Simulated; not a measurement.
The americium ion Am+, configuration [Rn] 5f6.5 7s1.5 (fractional occupations, a model configuration).

All-electron calculation, Dirac Kohn-Sham, PBE, spin-unpolarised, spherical densities, finite nucleus; open shells are shared between the two j in proportion to 2j + 1; Fermi nuclear charge, rms radius 5.9048 fm. Program: a radial shooting solver on a logarithmic mesh with Libxc functionals.

Energy parts (hartree):
total: -30495.7985
kinetic: 37959.5144
electron-nucleus: -79245.8581
Hartree: 11298.3974
exchange-correlation: -507.8522

Orbitals (lengths in bohr, moments of r in powers of bohr; <r^-3> diverges for s and p1/2):
| orbital | occ. | eigenvalue (hartree) | <r^4> | <r^-3> | small-component weight |
|---|---|---|---|---|---|
| 1s1/2 | 2 | -4596.832 | 1.653e-07 | - | 1.37e-01 |
| 2s1/2 | 2 | -869.3985 | 0.00002204 | - | 3.26e-02 |
| 2p1/2 | 2 | -840.3434 | 0.00001244 | - | 3.28e-02 |
| 2p3/2 | 4 | -675.1893 | 0.00002483 | 39730 | 2.73e-02 |
| 3s1/2 | 2 | -221.9476 | 0.0007824 | - | 1.12e-02 |
| 3p1/2 | 2 | -208.4672 | 0.0006580 | - | 1.12e-02 |
| 3p3/2 | 4 | -170.0939 | 0.001088 | 9995 | 9.60e-03 |
| 3d3/2 | 4 | -148.5847 | 0.0006824 | 1785 | 9.50e-03 |
| 3d5/2 | 6 | -140.9397 | 0.0007864 | 1347 | 9.10e-03 |
| 4s1/2 | 2 | -57.81427 | 0.01561 | - | 4.13e-03 |
| 4p1/2 | 2 | -51.62986 | 0.01574 | - | 4.03e-03 |
| 4p3/2 | 4 | -41.46370 | 0.02472 | 2685 | 3.41e-03 |
| 4d3/2 | 4 | -31.58453 | 0.02545 | 452.9 | 3.20e-03 |
| 4d5/2 | 6 | -29.73413 | 0.02877 | 332.3 | 3.05e-03 |
| 4f5/2 | 6 | -16.73178 | 0.02899 | 83.72 | 2.71e-03 |
| 4f7/2 | 8 | -16.23626 | 0.03075 | 78.01 | 2.65e-03 |
| 5s1/2 | 2 | -13.22325 | 0.2706 | - | 1.37e-03 |
| 5p1/2 | 2 | -10.75476 | 0.3196 | - | 1.27e-03 |
| 5p3/2 | 4 | -8.25523 | 0.5075 | 657.1 | 1.05e-03 |
| 5d3/2 | 4 | -4.62257 | 0.8306 | 93.03 | 8.50e-04 |
| 5d5/2 | 6 | -4.24978 | 0.9537 | 67.15 | 8.02e-04 |
| 6s1/2 | 2 | -2.16662 | 6.585 | - | 3.32e-04 |
| 6p1/2 | 2 | -1.44477 | 10.73 | - | 2.65e-04 |
| 6p3/2 | 4 | -1.04513 | 19.97 | 99.04 | 1.95e-04 |
| 5f5/2 | 2.78571 | -0.42992 | 9.654 | 7.962 | 3.80e-04 |
| 5f7/2 | 3.71429 | -0.38548 | 11.60 | 7.158 | 3.60e-04 |
| 7s1/2 | 1.5 | -0.35608 | 321.9 | - | 4.64e-05 |

The highest occupied level is 7s1/2 at -9.689 eV. The density falls to 0.001 e/bohr^3 at r = 4.73 bohr.

The run behind this took 0.22 s of wall time on one thread (processor not recorded).
